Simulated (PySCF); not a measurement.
**SnEt2(OMe)2: computed shieldings and shifts**

SnEt2(OMe)2, C6H16O2Sn, point group C1.

Geometry:
```
atom   x (Å)   y (Å)   z (Å)
 Sn1   0.082  -0.044   0.030
  C2  -0.365   0.144   2.132
  C3  -0.237   1.580   2.624
  H4   0.296  -0.539   2.689
  H5  -1.391  -0.238   2.251
  H6  -0.510   1.665   3.689
  H7   0.792   1.960   2.523
  H8  -0.889   2.263   2.060
  C9   2.059   0.122  -0.787
 C10   2.015   0.060  -2.308
 H11   2.682  -0.678  -0.356
 H12   2.470   1.079  -0.430
 H13   3.022   0.161  -2.744
 H14   1.593  -0.894  -2.662
 H15   1.386   0.863  -2.720
 O16  -0.927   1.373  -0.933
 C17  -2.320   1.438  -0.860
 H18  -2.814   0.534  -1.264
 H19  -2.670   2.301  -1.452
 H20  -2.696   1.582   0.175
 O21  -0.786  -1.709  -0.664
 C22  -0.320  -2.974  -0.323
 H23   0.737  -3.150  -0.616
 H24  -0.923  -3.738  -0.846
 H25  -0.396  -3.196   0.762
```

GIAO calculations in PySCF on the PBE0-D3(BJ)/def2-SVP structure: isolated species, scalar relativity only through the core potential, equivalent atoms averaged; basis pcSseg-1 (def2-TZVP on Sn).

(1) Give the isotropic shieldings (ppm) with B3LYP, PBE0.

(2) And the chemical shifts, against references computed in the same way?

(3) Which part of the shielding of O16/O21 depends on the functional?

Answers

(1) 
```
                  atoms                           environment  B3LYP   PBE0
                O16/O21                oxygen bonded to C, Sn  314.4  323.6
                C17/C22               carbon bonded to O, 3 H  123.2  129.4
                  C2/C9           carbon bonded to C, Sn, 2 H  168.3  175.3
                 C3/C10               carbon bonded to C, 3 H  168.4  174.4
H18/H19/H20/H23/H24/H25      hydrogen on a carbon bonded to O  27.57  27.52
   H6/H7/H8/H13/H14/H15      hydrogen on a carbon bonded to C  30.08  29.99
          H4/H5/H11/H12  hydrogen on a carbon bonded to C, Sn  30.29  30.22
     HOMO–LUMO gap (eV)                                     –   6.47   7.01
```

(2) 
```csv
atoms,"nucleus, reference",B3LYP,PBE0
O16/O21,"17O, H2O",19.7,10.9
C17/C22,"13C, TMS",56.1,55.0
C2/C9,"13C, TMS",10.9,9.1
C3/C10,"13C, TMS",10.8,10.0
H18/H19/H20/H23/H24/H25,"1H, TMS",3.81,3.75
H6/H7/H8/H13/H14/H15,"1H, TMS",1.31,1.27
H4/H5/H11/H12,"1H, TMS",1.10,1.05
```

(3) Diamagnetic: B3LYP 403, PBE0 402 ppm; paramagnetic: B3LYP -88, PBE0 -78 ppm. The diamagnetic part, set mainly by inner electrons, hardly moves; the paramagnetic part goes with low-lying magnetically allowed excitations and carries the spread.

Sn is described by an effective core potential, so it has no shielding of its own here; spin–orbit effects on the atoms bonded to it, which can be large, are absent, and the values of these neighbours are rough. Experimental scales use liquid or dissolved standards, which lie at an offset from isolated H2O (liquid H2O: subtract about 36 ppm).

Wall times with 25 atoms in the input: B3LYP/pcSseg-1 Sn:def2-TZVP NMR shielding, 1.8 min; PBE0/pcSseg-1 Sn:def2-TZVP NMR shielding, 2.7 min. They ran on one thread of AMD EPYC. This isn't a like-for-like benchmark. The hosts were shared, so the times are rough.
